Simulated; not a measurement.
Species: the actinium ion Ac3+. Configuration: [Hg] 6p5 7d1 (not the ground configuration).

Calculated with a radial shooting solver on a logarithmic mesh with Libxc functionals: scalar-relativistic Kohn-Sham, PBEsol, spin-polarised, spherical densities, finite nucleus; open shells are filled with parallel spins first (spin-orbit coupling, left out, can overturn this in heavy ions); Fermi nuclear charge, rms radius 5.6697 fm.

Energy parts (eV):
total: -698858.73
kinetic: 810286.70
electron-nucleus: -1756852.03
Hartree: 259607.00
exchange-correlation: -11900.39

Orbitals (lengths in bohr, moments of r in powers of bohr; <r^-3> diverges for s and p1/2):
orbital  occ.  eigenvalue (eV)  <r^-3>
1s up       1        -106984.5       -
1s down     1        -106984.5       -
2s up       1        -19777.41       -
2s down     1        -19777.38       -
2p up       3        -16625.94   41290
2p down     3        -16625.91   41290
3s up       1        -4954.300       -
3s down     1        -4954.272       -
3p up       3        -4071.223    9884
3p down     3        -4071.193    9884
3d up       5        -3262.730    1131
3d down     5        -3262.700    1131
4s up       1        -1252.802       -
4s down     1        -1252.758       -
4p up       3        -963.7730    2550
4p down     3        -963.7263    2550
4d up       5        -658.7326   263.8
4d down     5        -658.6808   263.8
4f up       7        -330.4736   57.70
4f down     7        -330.4186   57.71
5s up       1        -291.9002       -
5s down     1        -291.7814       -
5p up       3        -204.4872   573.2
5p down     3        -204.3689   573.3
5d up       5        -109.3918   46.81
5d down     5        -109.2035   46.93
6s up       1         -68.9710       -
6s down     1         -68.1901       -
6p up       3         -47.4131   100.4
6p down     2         -46.5250   100.6
7d up       1         -12.3698   1.531

The highest occupied level is 7d up at -12.370 eV. The electron density at the nucleus is 5.302e+06 e/bohr^3 (large components only). The spin density at the nucleus is -10.98 e/bohr^3 (1s -1.16, 2s 0.25, 3s 0.34, 4s 0.20, 5s 0.61, 6s -11.23).

The run behind this took 0.41 s (wall time) on one thread (processor not recorded).
